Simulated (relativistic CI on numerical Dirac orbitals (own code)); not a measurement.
# What each ingredient does to the levels of Cf³¹⁺

Base calculation: Dirac-Coulomb-Breit CI, KLI orbitals optimised for each configuration, model QED, unscaled Slater integrals.

Configurations in the expansion (outside the closed core [Kr] 4d10): 4f¹⁴5s²5p⁵, 4f¹⁴5s5p⁶, 4f¹⁴5s²5p⁴5d, 4f¹⁴5s5p⁵5d, 4f¹⁴5s²5p⁴5f, 4f¹⁴5s²5p⁴5g, 4f¹⁴5s5p⁵5f, 4f¹³5s²5p⁶, 4f¹⁴5p⁶5d, 4f¹⁴5s²5p⁴6s, 4f¹⁴5s5p⁴5d², 4f¹⁴5s5p⁵5g, 4f¹⁴5s²5p³5d5f. Double excitations out of closed p, d and f shells are left out; levels of such configurations are missing from the list, as are those of other unlisted configurations, and high levels can miss mixing partners.

The lowest level and the first level of each name with at least 55 % of one term (blank where a level has no safe partner in the second run):

| Level | Base (cm⁻¹) | Shift (cm⁻¹) |
| --- | --- | --- |
| 4f¹⁴5s²5p⁵ ²P°3/2 | 0 | 0 |
| 4f¹⁴5s²5p⁵ ²P°1/2 | 831956 | -90 |
| 4f¹⁴5s²5p⁴5d ²D3/2 | 1015842 | +1834 |
| 4f¹⁴5s²5p⁴5d ⁴F9/2 | 1094343 | +1527 |
| 4f¹⁴5s5p⁶ ²S1/2 | 1501969 | +6849 |
| 4f¹⁴5s²5p⁴5d ⁴D1/2 | 1740106 | +1761 |
| 4f¹⁴5s²5p⁴5d ²G7/2 | 1796815 | +1748 |
| 4f¹⁴5s²5p⁴5d ²G9/2 | 1939072 | +1436 |
| 4f¹⁴5s²5p⁴5f ⁴D°1/2 | 2355143 | +2679 |
| 4f¹⁴5s²5p⁴5f ²G°9/2 | 2389730 | +1896 |
| 4f¹⁴5s²5p⁴5f ⁴G°11/2 | 2402331 | +1647 |
| 4f¹⁴5s5p⁵5d ⁴P°1/2 | 2436583 | +9329 |
| 4f¹⁴5s5p⁵5d ⁴P°3/2 | 2473322 | +8667 |
| 4f¹⁴5s5p⁵5d ²P°1/2 | 2582033 | +8874 |

At this charge energies of transitions that change n are usually good to better than 1 %, and those within a shell (Δn = 0) to a few per cent.

Problem. One thing was changed in a second run, which moved the levels as shown. Which?
A. configuration mixing switched off
B. P86 correlation estimate
C. one mean potential for all configurations
D. QED terms removed
E. Breit term removed

Solution. D. QED terms removed. QED shifts follow the density of s (and p1/2) electrons at the nucleus, so configurations move by their count of such electrons; where none moves, the smaller shifts of p3/2 electrons and of j = l + 1/2 against j = l − 1/2 set the pattern.

LS names give the leading component of a level, which can be under half, so a name can repeat, a term be missing and a line seem to break the LS rules.

Time and hardware: of two timed runs behind this, the shorter took 0.75 s of wall time and the longer 0.88 s, on one thread of Intel Xeon 6975P-C (Granite Rapids). The hosts were shared, so the times are rough.
